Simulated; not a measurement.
Values are calculated unless marked as measured or tabulated.
Q: Coulomb parameter of the 5f shell of neutral plutonium in the model configuration [Rn] 5f5 7s2 7p1, as a second difference U = [E(n + 0.5) + E(n - 0.5) - 2 E(n)] / (0.5)^2 with all orbitals relaxed. "Bare": the charge of the atom changes with n. "Screened": the 7p shell takes up the change at fixed total charge, which measures U(5f,5f) + U(7p,7p) - 2 U(5f,7p). Level of theory: scalar-relativistic Kohn-Sham, PBE, spin-unpolarised, spherical densities, point nucleus (a radial shooting solver on a logarithmic mesh with Libxc functionals). Estimate both.

A: U(bare) = 10.468 eV, U(screened by 7p) = 5.188 eV, against the Slater integral F0(5f,5f) = 18.856 eV with frozen orbitals. The step up makes a negative ion, whose loosely bound charge lowers the bare value.

Timing: 5 timed runs behind this took 0.16 to 0.17 s of wall time each (median 0.17 s), on one thread (processor not recorded).
